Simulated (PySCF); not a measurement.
Magnetic shielding above rings: a mixed set.

Probes without a nucleus sit at each ring's centroid and 1 Å off its mean plane on both sides; NICS is minus the shielding there, NICSzz its component along the normal. Level: GIAO PBE0/pcSseg-1 (PySCF, non-relativistic, gas phase) on the GFN2-xTB geometries, one conformer each. Atom numbers follow the mapped SMILES.

Task: Order these rings by mean NICS(1)zz, lowest (most negative) first (ppm).
A. ring Si2–Si5–Si6–Si7–Si8 in `[NH2:1][Si:2]1([O:3][SiH3:4])[SiH2:5][SiH2:6][SiH2:7][SiH2:8]1`
B. ring C3–C4–C5–C6–C7–N8 in `[CH3:1][O:2][c:3]1[cH:4][cH:5][cH:6][cH:7][n+:8]1[CH3:9]` (charge +1)
C. ring C5–C6–C9–C10 in `[CH3:1][O:2][C:3]1=[CH:4][C@@H:5]2[C:6]([S:7][SiH3:8])=[CH:9][C@H:10]12`
D. ring C3–C4–O5–C6–S7–C10 in `[CH2:1]=[N:2][C:3]1=[CH:4][O:5][CH2:6][S:7](=[O:8])(=[O:9])[CH2:10]1`
E. ring C2–C3–C4–N6–N7–N8 in `[CH3:1][c:2]1[cH:3][c:4]([SiH3:5])[n:6][n:7][n:8]1`
F. ring C3–N4–C5–C7–C8–P9 in `[CH3:1][S:2][c:3]1[n:4][c:5]([CH3:6])[cH:7][cH:8][p:9]1`
G. ring C8–C9–C10 in `[O:1]=[C:2]([CH2:3][CH:4]([Cl:5])[Cl:6])[O:7][C@@H:8]1[CH2:9][C@H:10]1[Cl:11]`

Result: E (-26.8), B (-23.2), F (-20.3), G (-18.9), C (-1.4), D (1.3), A (2.5).

```tsv
SMILES	ring	NICS(0)	NICS(1)	NICS(1)zz	HOMA	rms pucker (Å)	ring atoms with four or more neighbours
Cc1cc([SiH3])nnn1	6-membered ring with 3 N; formal bonds all aromatic	-3.3	-11.2	-26.8	0.98	0.00	0
COc1cccc[n+]1C	6-membered ring with N; formal bonds all aromatic	-8.0	-9.8	-23.2	0.97	0.00	0
CSc1nc(C)ccp1	6-membered ring with N and P; formal bonds all aromatic	-4.9	-8.9	-20.3	0.87	0.00	0
O=C(CC(Cl)Cl)O[C@@H]1C[C@H]1Cl	3-membered carbocycle; formal bonds all single	-38.7	-8.0	-18.9	–	0.00	3
COC1=C[C@@H]2C(S[SiH3])=C[C@H]12	4-membered carbocycle; formal bonds 1 double, 3 single	-3.4	-2.6	-1.4	–	0.00	2
C=NC1=COCS(=O)(=O)C1	6-membered ring with O and S; formal bonds 1 double, 5 single	-1.5	-1.6	1.3	–	0.25	3
N[Si]1(O[SiH3])[SiH2][SiH2][SiH2][SiH2]1	5-membered ring with 5 Si; formal bonds all single	-1.0	-1.7	2.5	–	0.14	5
```

NICS(0) gives another order. The isotropic NICS(1) gives another order. HOMA uses Krygowski's 1993 parameters; it is left out where a ring has a four-coordinate atom, a triple bond, no multiple bond or a kind of bond without parameters. NICS(1) and NICS(1)zz are means over the two faces.

Timing: 7 timed runs behind this (PBE0/pcSseg-1 NMR shielding; inputs of 15 to 21 atoms) took 22 s to 2.6 min of wall time each (median 63 s), on one thread of various Arm Neoverse and Intel Xeon processors (where recorded). Some hosts were shared with other jobs, which can slow a run.
